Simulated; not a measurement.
Reactions of `[SiH3][O][GeH2][O][SiH3]`.

Computed with an electronic-structure code on PBE0-D4/def2-TZVP structures; ΔE is electronic, products minus reactants. CCSD(T)/CBS is the MP2 limit (def2-TZVPP, def2-QZVPP) plus CCSD(T) − MP2 in def2-TZVPP, frozen cores. This one scheme is used for every species. Functionals use def2-TZVPP. B3LYP here is the variant with VWN-RPA as its local correlation; programs differ in this. For Ge outer-core shells are correlated without core-valence functions, which leaves a few kJ/mol of doubt a bond. Scalar relativity is left out up to krypton. Each species was taken in one conformer, which may not be the lowest.

```json
{"reaction": "`[SiH3][O][GeH2][O][SiH3]` + `O[Si](F)(Cl)O[SiH3]` → `F[Si](Cl)(O[SiH3])O[SiH3]` + `[OH][GeH2][O][SiH3]`", "B3LYP-D4 (eV)": "-0.08", "CCSD(T)/CBS(def2) (eV)": "-0.07"}
{"reaction": "`[SiH3][O][GeH2][O][SiH3]` + `CNCF` → `CN([SiH3])CF` + `[OH][GeH2][O][SiH3]`", "B3LYP-D4 (eV)": "0.64", "CCSD(T)/CBS(def2) (eV)": "0.63"}
{"reaction": "`[SiH3][O][GeH2][O][SiH3]` + `[CH3][Al]([OH])[OH]` → `[CH3][Al]([OH])[O][SiH3]` + `[OH][GeH2][O][SiH3]`", "B3LYP-D4 (eV)": "-0.11", "CCSD(T)/CBS(def2) (eV)": "-0.10"}
{"reaction": "`[SiH3][O][GeH2][O][SiH3]` + `BNCC=C` → `BN([SiH3])CC=C` + `[OH][GeH2][O][SiH3]`", "B3LYP-D4 (eV)": "0.72", "CCSD(T)/CBS(def2) (eV)": "0.68"}
{"reaction": "`[SiH3][O][GeH2][O][SiH3]` + `[OH][Ge][Cl]` → `[SiH3][O][Ge][Cl]` + `[OH][GeH2][O][SiH3]`", "B3LYP-D4 (eV)": "0.05", "CCSD(T)/CBS(def2) (eV)": "0.04"}
{"reaction": "`[SiH3][O][GeH2][O][SiH3]` + HCl → `[SiH3]Cl` + `[OH][GeH2][O][SiH3]`", "B3LYP-D4 (eV)": "0.11", "CCSD(T)/CBS(def2) (eV)": "0.09"}
{"reaction": "`[SiH3][O][GeH2][O][SiH3]` + `COB(S)S` → `[SiH3][O][GeH2][SH]` + `COB(S)O[SiH3]`", "B3LYP-D4 (eV)": "-0.64", "CCSD(T)/CBS(def2) (eV)": "-0.59"}
{"reaction": "`[SiH3][O][GeH2][O][SiH3]` + `NC[SiH2]S` → `NC[SiH2]S[SiH3]` + `[OH][GeH2][O][SiH3]`", "B3LYP-D4 (eV)": "0.41", "CCSD(T)/CBS(def2) (eV)": "0.39"}
{"reaction": "`[SiH3][O][GeH2][O][SiH3]` + `OB(O)[SiH3]` → `OB([SiH3])O[SiH3]` + `[OH][GeH2][O][SiH3]`", "B3LYP-D4 (eV)": "0.01", "CCSD(T)/CBS(def2) (eV)": "0.01"}
{"reaction": "`[SiH3][O][GeH2][O][SiH3]` + `C=C[SiH](O)O` → `C=C[Si](O)(O)[SiH3]` + `[OH][GeH2][O][SiH3]`", "B3LYP-D4 (eV)": "1.10", "CCSD(T)/CBS(def2) (eV)": "1.14"}
```

Largest T1 diagnostic: 0.014, for `[OH][Ge][Cl]`.

Wall times of runs on species here (2 to 16 atoms): PBE0-D4/def2-TZVPP single point (23 runs), 0.2 to 11 s each on 2 to 8 threads, plus one NVIDIA H100 GPU for 5 of the runs; CCSD(T)/def2-QZVPP single point (4 runs), 0.95 to 24 s each on 2 threads, plus one NVIDIA H100 GPU for 2 of the runs; PBE0-D4/def2-TZVP relaxation (23 runs), 0.65 s to 4.3 min each on 2 to 8 threads, plus one NVIDIA H100 GPU for 6 of the runs; PBE0-D4/def2-TZVP vibrational analysis (12 runs), 1.5 s to 2.8 min each on 2 to 8 threads. They ran on various AMD EPYC, Arm Neoverse and Intel Xeon processors (where recorded). Some hosts and some GPUs were shared, so the times are rough. The program was a development build.
